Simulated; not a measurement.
The numbers below are computed, except where a source is named.
Species: Nd I. Configuration: [Xe] 4f4 6s1 7p1 (not the ground configuration). Level of theory: scalar-relativistic Kohn-Sham, SCAN, spin-polarised, spherical densities, finite nucleus; open shells are filled with parallel spins first (spin-orbit coupling, left out, can overturn this in heavy ions); meta-GGA in the generalised Kohn-Sham scheme; Fermi nuclear charge, rms radius 4.9123 fm (a radial shooting solver on a logarithmic mesh with Libxc functionals).

Normalised radial functions P(r) = r R(r), r in bohr:

r	5s down	5p down	7p up
0.0009876	0.0353	0.0007	0.0001
0.001661	0.0539	0.0018	0.0002
0.002772	0.0792	0.0043	0.0005
0.004625	0.1104	0.0102	0.0012
0.007718	0.1390	0.0240	0.0029
0.01288	0.1425	0.0535	0.0065
0.02149	0.0804	0.1075	0.0131
0.03586	-0.0743	0.1773	0.0215
0.06031	-0.2288	0.1901	0.0231
0.1006	-0.0970	0.0103	0.0012
0.1679	0.2976	-0.2709	-0.0329
0.2802	0.1008	-0.0875	-0.0101
0.4676	-0.5076	0.4280	0.0517
0.7802	0.1843	-0.0178	-0.0078
1.302	0.9638	-0.8245	-0.0898
2.19	0.4952	-0.6312	0.0228
3.654	0.0595	-0.1370	0.1590
6.097	0.0007	-0.0053	0.0274
10.17	0.0000	0.0000	-0.2900
16.98	0.0000	0.0000	-0.2395
28.33	0.0000	0.0000	-0.0194

5s down: eigenvalue -43.869 eV, 4 radial nodes at r = 0.0290, 0.115, 0.301, 0.720 bohr, <r> = 1.49 bohr, 90 % of the charge inside 2.16 bohr. 5p down: eigenvalue -25.221 eV, 3 radial nodes at r = 0.102, 0.303, 0.773 bohr, <r> = 1.74 bohr, 90 % of the charge inside 2.54 bohr. 7p up: eigenvalue -0.955 eV, 5 radial nodes at r = 0.102, 0.302, 0.754, 2.05, 6.38 bohr, <r> = 13.1 bohr, 90 % of the charge inside 18.1 bohr.

Empty levels of this run are not shown, since the potential may be unsettled where no density lies.

The calculation behind this needed 1.5 s of wall time on one thread (processor not recorded).
